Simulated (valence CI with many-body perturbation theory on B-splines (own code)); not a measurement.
# Run record, Ac⁶⁷⁺

Computed by valence CI with perturbative core correlation (CI+MBPT): four valence electrons over a frozen Dirac-Fock core [Ar], radial functions for each j: 6 s, 6 p, 5 d, 5 f, 1 g, with the one-electron correlation potential Σ1 (screened to all orders), the two-electron term Σ2, the three-electron term Σ3, Breit, model QED; selected single and double excitations, second order for the rest, scaled by the run's own slope (own B-spline code, finite nucleus).

Command, and the settings that its task file holds:

```sh
python run_cv.py task.json out
```

```
atom Ac  Z=89  mass_number=227  rms_radius_fm=5.6697
core [Ar]
valence 3d4
avg = 1
basis = S
breit = 1
cap = 10000
capref = 1200
cscale = 1
de = 0.0
dress = 0
eps = 2e-08
extrap = 1
h = 0.4
hh = 1
l2 = 3
lcore = 6
maxit = 60
n2 = 7
natural = 1
nlev = 21
nno = [3, 3, 3, 3, 1]
nroot = 26
nsp = [3, 3, 2, 2, 0]
pt2 = 1
qed = 1
rpa = 1
s1 = 1
s2 = 1
s3 = 1
screen = 1
tol = 2e-05
whole = 1
```

It took 14 s on 1 thread of Arm Neoverse V1, on a shared host.

Log. The first blocks belong to the next ion, which gives the ionisation energy. Fields: 2J, parity (1 odd), roots, reference size, generating configurations, candidates as configurations/state functions, variational space P, stored matrix elements, Davidson steps; e2 is the range of second-order energies in hartree. The first line gives the box (bohr), its intervals, the orbitals and the steps of their self-consistent field. Window is the range of levels sought, series limit the energy at which the first omitted orbital would enter, core excitation an estimate of the first excitation out of the core, left out the lowest levels not solved, and shifts from estimates the range by which levels moved from their first estimate, all in cm⁻¹.

```
rmax 1.7 intervals 43 orbitals 40 references ['3d4', '3d3 4s', '3d3 4p'] scf 3 t 0.6
2J=3 par=0 roots 2 ref 27 generators 3 cand 795/1922 P 425/1000 nnz 0 it 0
2J=3 par=0 roots 2 ref 27 generators 3 cand 386/949 P 695/1730 nnz 0 it 5
   second order: generators 4 cand 116/219 e2 -0.00000 -0.00000
reference levels 556, estimated 19, window 2498796 1/cm; series limit 42385646, core excitation 3123495
2J=0 par=0 roots 2 ref 17 generators 3 cand 296/487 P 948/1720 nnz 0 it 3
2J=0 par=0 roots 2 ref 17 generators 4 cand 210/348 P 1049/1922 nnz 0 it 3
   second order: generators 5 cand 491/1007 e2 -0.00000 -0.00000
2J=2 par=0 roots 2 ref 36 generators 3 cand 669/2872 P 754/3539 nnz 3.2e+06 it 4
2J=2 par=0 roots 2 ref 36 generators 3 cand 448/1867 P 1048/4961 nnz 5.7e+06 it 4
   second order: generators 3 cand 154/445 e2 -0.00000 -0.00000
2J=8 par=0 roots 2 ref 42 generators 3 cand 816/5045 P 541/3543 nnz 3.5e+06 it 4
2J=8 par=0 roots 2 ref 42 generators 4 cand 642/4039 P 1075/6880 nnz 1.1e+07 it 4
   second order: generators 4 cand 108/702 e2 -0.00001 -0.00000
2J=4 par=0 roots 2 ref 51 generators 3 cand 854/5218 P 559/3566 nnz 3.3e+06 it 4
2J=4 par=0 roots 2 ref 51 generators 4 cand 675/4201 P 1084/6923 nnz 1.1e+07 it 4
   second order: generators 4 cand 150/844 e2 -0.00001 -0.00000
2J=6 par=0 roots 2 ref 49 generators 3 cand 867/5711 P 486/3556 nnz 3.7e+06 it 4
2J=6 par=0 roots 2 ref 49 generators 3 cand 718/4702 P 1036/7434 nnz 1.3e+07 it 4
   second order: generators 3 cand 168/824 e2 -0.00001 -0.00000
left out: unestimated 4126739, estimated 2786753, shifts from estimates -134 to 1
operators 0.9
```

The Davidson iterations converged.

No measured spectrum was set against this ion. As an estimate, large intervals hold to a few tenths of a per cent, small ones and those within an open d or f shell to about a per cent. The list stops below the first excitations out of the core. Only levels of the ground parity were solved; by the run's estimate the other parity begins above the list, which can be wrong where configurations are misplaced.

- Valence energy: -1208.041 hartree
- Ionisation energy: 7950.8 eV (NIST: 7950 ± 40 eV (theoretical))
- Reference configurations for the orbitals: 3d4, 3d3 4s, 3d3 4p
- Radial orbitals: 40
- Box radius: 1.685 bohr
- Largest variational space: 7434
- Lowest levels: (3d3/2^4) J=0 0, (3d3/2^3 3d5/2) J=1 1313500, (3d3/2^3 3d5/2) J=4 1425500, (3d3/2^3 3d5/2) J=2 1476000, (3d3/2^3 3d5/2) J=3 1506200 cm⁻¹

Levels are named by their leading jj configuration (3d3/2^4 stands for four electrons in 3d with j = 3/2), which in mixed levels can hold well under half, so a name can repeat and another be missing.
